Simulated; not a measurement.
The structure below was handed to an optimiser as a first guess. Ge(Me)4 (intended: SMILES [CH3][Ge]([CH3])([CH3])[CH3]), positions of Ge2 and C3 exchanged.

```xyz
17

C     -0.2048    -1.0613    -1.6657
Ge    -0.0768     1.9403    -0.4334
C      0.0023     0.0003     0.0011
C     -1.4700    -0.4526     1.2600
C      1.7520    -0.4274     0.8408
H     -1.1527    -0.8399    -2.1496
H     -0.1752    -2.1270    -1.4504
H      0.5941    -0.8346    -2.3662
H      0.3539     2.5349     0.3697
H     -1.1067     2.2612    -0.5759
H      0.4758     2.1552    -1.3463
H     -2.4352    -0.2429     0.8069
H     -1.4410    -1.5051     1.5231
H     -1.3918     0.1279     2.1749
H      1.8424    -1.4939     1.0217
H      2.5731    -0.1241     0.1982
H      1.8605     0.0890     1.7911
```
Charge 0, spin multiplicity 1.

Question: Describe the outcome of relaxing it with PBE0/def2-TZVP, restricted.

Answer: After 12 energy evaluations the energy has fallen by 356.3 kcal/mol and it rearranges, SMILES C[C](C)(C)[GeH3]. Against the start: Newly counted as bonds: C1–C3 (1.99 → 1.53 Å), C3–C4 (1.99 → 1.53 Å), C3–C5 (1.99 → 1.53 Å). The end point (C3v): minimum.

Final geometry:
Bonds (Å): C1–C3 1.525, C1–H6 1.094, C1–H7 1.097, C1–H8 1.094, Ge2–C3 1.982, Ge2–H9 1.542, Ge2–H10 1.542, Ge2–H11 1.542, C3–C4 1.525, C3–C5 1.525, C4–H12 1.094, C4–H13 1.097, C4–H14 1.094, C5–H15 1.097, C5–H16 1.094, C5–H17 1.094; angles (°): C3–C1–H6 111.9, C3–C1–H7 110.1, C3–C1–H8 111.9, H6–C1–H7 107.4, H6–C1–H8 107.9, H7–C1–H8 107.4, C3–Ge2–H9 110.3, C3–Ge2–H10 110.3, C3–Ge2–H11 110.3, H9–Ge2–H10 108.6, H9–Ge2–H11 108.6, H10–Ge2–H11 108.6, C1–C3–Ge2 109.0, C1–C3–C4 110.0, C1–C3–C5 110.0, Ge2–C3–C4 109.0, Ge2–C3–C5 109.0, C4–C3–C5 110.0, C3–C4–H12 111.9, C3–C4–H13 110.1, C3–C4–H14 111.9, H12–C4–H13 107.4, H12–C4–H14 107.9, H13–C4–H14 107.4, C3–C5–H15 110.1, C3–C5–H16 111.9, C3–C5–H17 111.9, H15–C5–H16 107.4, H15–C5–H17 107.4, H16–C5–H17 107.9.

Another start of this set ends 24.0 kcal/mol lower at this level (the intended structure, SMILES [CH3][Ge]([CH3])([CH3])[CH3]; Td). The multiplicity was held at 1; other spin states were not compared, and one may lie lower. Bonds are judged by distance (1.2 times the sum of covalent radii, 1.32 for bridging hydrogen, 1.5 where pieces are held stiffly; atoms across a flat four-ring of two O, N, S or halogen bridges, and doubly bridged s-block atoms, are not joined).
